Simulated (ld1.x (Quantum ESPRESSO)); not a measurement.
Scattering properties, ultrasoft potential for W

```
Element                 : tungsten
Generator               : ld1.x (Quantum ESPRESSO) 7.5
Type                    : ultrasoft
Functional              : LDA (PZ)
Relativity              : fully relativistic
Frozen core             : [Xe] 4f14
Valence charge          : 6
Reference configuration : 5d4 6s2 6p0
Partial waves           : 6s (bound): rcut 2.20, rcutus 2.60 bohr; 6s channel at 0.15 Ry: rcut 2.20, rcutus 2.60 bohr; 6p (bound, empty): rcut 2.70, rcutus 3.75 bohr; 6p channel at 4.15 Ry: rcut 2.70, rcutus 3.75 bohr; 5d (bound): rcut 2.15, rcutus 3.00 bohr; 5d channel at 1.7 Ry: rcut 2.15, rcutus 3.00 bohr
Local potential         : all-electron potential smoothed inside 2.45 bohr (lloc = -1)
Core correction         : none
Augmentation charge     : PSQ, inside the norm-conserving radii
```

Open shells are filled in proportion to 2j + 1 (rel_dist='average').

The phase is arctan(r·u′/u) with u = r·R(r), unwrapped; energies in Ry, scanned from -2 to 5 Ry. A pole is an energy at which the radial function vanishes at the test radius. The pseudo phase is shifted by a multiple of π to meet the all-electron one at the reference energy, and phase errors are pseudo minus all-electron; the curves can meet again beyond the range given. Levels narrower than the energy grid can be missing from the lists of poles.

```json
{"channel": "s", "radius (bohr)": "4.06", "reference energy (Ry)": "-0.43", "poles, all-electron": "-0.08, 3.13", "poles, pseudo": "-0.08, 1.14, 3.14", "unbroken range about the reference energy with phases within 0.05 rad": "below 1.1", "phase error 1 Ry above the reference energy (rad)": "-0.000"}
{"channel": "p1/2", "radius (bohr)": "4.06", "reference energy (Ry)": "-0.14", "poles, all-electron": "0.52, 3.89", "poles, pseudo": "0.51, 3.89", "unbroken range about the reference energy with phases within 0.05 rad": "below 1.5", "phase error 1 Ry above the reference energy (rad)": "-0.011"}
{"channel": "p3/2", "radius (bohr)": "4.06", "reference energy (Ry)": "-0.10", "poles, all-electron": "0.72, 4.24", "poles, pseudo": "0.70, 4.24", "unbroken range about the reference energy with phases within 0.05 rad": "below 1.7", "phase error 1 Ry above the reference energy (rad)": "-0.008"}
{"channel": "d3/2", "radius (bohr)": "4.06", "reference energy (Ry)": "-0.38", "poles, all-electron": "-0.31, 2.00", "poles, pseudo": "-0.31, 2.00, 4.67", "unbroken range about the reference energy with phases within 0.05 rad": "below 3.0", "phase error 1 Ry above the reference energy (rad)": "-0.022"}
{"channel": "d5/2", "radius (bohr)": "4.06", "reference energy (Ry)": "-0.32", "poles, all-electron": "-0.24, 2.07", "poles, pseudo": "-0.24, 2.06, 4.56", "unbroken range about the reference energy with phases within 0.05 rad": "below 3.0", "phase error 1 Ry above the reference energy (rad)": "-0.022"}
```

Phases in the s channel:

```
E (Ry)  all-electron  pseudo
 -2.00         1.370   1.370
 -1.52         1.323   1.323
 -1.04         1.203   1.203
 -0.56        -0.110  -0.110
 -0.08        -1.572  -1.572
  0.40        -1.751  -1.752
  0.88        -1.992  -1.995
  1.36        -3.356  -6.421
  1.84        -4.418  -7.552
  2.32        -4.599  -7.738
  2.80        -4.676  -7.816
  3.28        -4.727  -7.867
  3.76        -4.772  -7.914
  4.24        -4.829  -7.973
  4.72        -4.934  -8.092
```

The run behind this took 1.9 s of wall time on one thread (processor not recorded).
